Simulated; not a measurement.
Problem. The table gives one normalised radial function P(r) = r R(r) of Ra45+ in [Kr] 4d7 (r in bohr). Method: scalar-relativistic Kohn-Sham, PBE, spin-polarised, spherical densities, finite nucleus; open shells are filled with parallel spins first (spin-orbit coupling, left out, can overturn this in heavy ions); Fermi nuclear charge, rms radius 5.7211 fm; computed with a radial shooting solver on a logarithmic mesh with Libxc functionals.

r,P
0.000816,0.0073
0.001037,0.0108
0.001319,0.0159
0.001676,0.0234
0.002131,0.0344
0.002709,0.0504
0.003444,0.0736
0.004343,0.1056
0.005521,0.1520
0.007019,0.2161
0.008923,0.3023
0.01134,0.4133
0.01442,0.5475
0.01833,0.6942
0.0233,0.8279
0.02963,0.9017
0.03766,0.8490
0.04788,0.5986
0.06086,0.1177
0.07737,-0.5232
0.09836,-1.0971
0.125,-1.2554
0.159,-0.7222
0.2005,0.3699
0.2548,1.5442
0.324,2.0593
0.4118,1.6822
0.5236,0.8875
0.6656,0.2900
0.8461,0.0533
1.076,0.0048

Which n and l does it have? It may be an empty orbital.

Solution. n = 4, l = 1: the number of nodes gives n - l - 1 = 2, the rise at small r (about r^(l+1), flatter next to the nucleus through relativity) gives l, and the extent must fit the shell. The curve is that of 4p down; the table hardly tells the two spins apart. 4p down: eigenvalue -2698.3 eV, 2 radial nodes at r = 0.0638, 0.187 bohr, <r> = 0.335 bohr, 90 % of the charge inside 0.478 bohr.

The calculation behind this took 0.19 s of wall time on one thread (processor not recorded).
